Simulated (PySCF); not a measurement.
Bonds: Mo1-N2 1.722 Å, Mo1-N4 1.723 Å, Mo1-O6 1.889 Å, Mo1-O8 1.889 Å. N2 carries H3; N4 carries H5; O6 carries H7; O8 carries H9.

Computational details: shielding tensors at KT2/pcSseg-1 (def2-TZVP on Mo) (GIAO), structure optimised with PBE0-D3(BJ)/def2-SVP, in PySCF (scalar relativity only through the core potential, averaged over atoms made equivalent by symmetry, fast rotation or ring inversion, isolated molecule, single conformer).

Shifts are taken against calculated references (same method and geometry level): $^{1}$H vs TMS; NH3 for $^{15}$N; H2O for $^{17}$O.

```json
{"atoms": "O6/O8", "nucleus": "$^{17}$O", "count": "2", "δ (ppm)": "216.4"}
{"atoms": "H3/H5", "nucleus": "$^{1}$H", "count": "2", "δ (ppm)": "?"}
{"atoms": "N2/N4", "nucleus": "$^{15}$N", "count": "2", "δ (ppm)": "373.4"}
{"atoms": "H7/H9", "nucleus": "$^{1}$H", "count": "2", "δ (ppm)": "?"}
```

Estimate the values marked ?.

Answers


- H3/H5: 8.62 ppm, hydrogen on a nitrogen bonded to Mo
- H7/H9: 6.69 ppm, hydrogen on an oxygen bonded to Mo

Mo is described by an effective core potential, so it has no shielding of its own here; spin–orbit effects on the atoms bonded to it, which can be large, are absent, and the values of these neighbours are rough. OH and NH positions are those of a molecule without intermolecular hydrogen bonds; in solution they move with solvent, concentration and temperature, and exchange usually removes their couplings. Experimental scales use liquid or dissolved standards, which lie at an offset from isolated NH3 (liquid NH3: subtract about 20 ppm) and H2O (liquid H2O: subtract about 36 ppm). Unscaled 15N shifts of sp2 nitrogen come out 20 to 40 ppm too high even then.

Time and hardware: the KT2/pcSseg-1 Mo:def2-TZVP NMR shielding run behind this (9 atoms in its input) took 16 s on one thread (processor not recorded).
